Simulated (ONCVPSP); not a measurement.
## Pseudopotential generation for Ag (Z = 47): ONCV, PW91, scalar-relativistic.

ONCVPSP 4.0.1 input, shortened (lines: element, Z, core and valence counts, functional; n l f; lmax; l rc ep ncon nbas qcut; lloc lpopt rc5 dvloc0; l nproj debl; icmod fcfact rcfact), PW91, scalar-relativistic:

```
  Ag 47.00    6    3  -109134      upf
    1    0    2.00
    2    0    2.00
    2    1    6.00
    3    0    2.00
    3    1    6.00
    3    2   10.00
    4    0    2.00
    4    1    6.00
    4    2    9.50
    2
    0    1.15    0.00    4    7    8.00
    1    1.70    0.00    4    7   10.10
    2    1.45    0.00    3    8    9.40
    4    5    0.80    6.00
    0    1    1.00
    1    2    0.90
    2    2    1.20
    1    0.65    0.00
```

In the p channel the program set the typed energies aside and used -2.710, 0.250 Ha.

All-electron outer shells of the reference configuration (PW91, scalar-relativistic, ld1.x):

```
shell  level (eV)  outermost node (bohr)  outermost maximum (bohr)
   4s     -110.27                   0.44                      0.82
   4p      -73.74                   0.44                      0.87
   4d      -22.12                   0.43                      1.03
```

Problem. Estimate the cutoffs (Ha) at which the residual kinetic energy of the hardest occupied pseudo-wave falls to 1 and 0.1 mHa per electron.

Solution. 44 Ha and 90 Ha.

Problem. What does a ghost test show?

Solution. Ghosts flagged at negative energy: s at -54.6 eV; no localised positive-energy state flagged. A true bound ghost makes a file unfit for plane-wave use.

Problem. Which valence shell sets the plane-wave cutoff?

Solution. 4s: 44 Ha for 1 mHa per electron, against 31 Ha for 4d.

Its largest configuration-test error is -1.0 meV (4s2 4p6 4d9). 1 of 4 tests not solved or not reliable.

Timing: the ONCVPSP run behind this needed 5.5 s of wall time on one thread (processor not recorded).
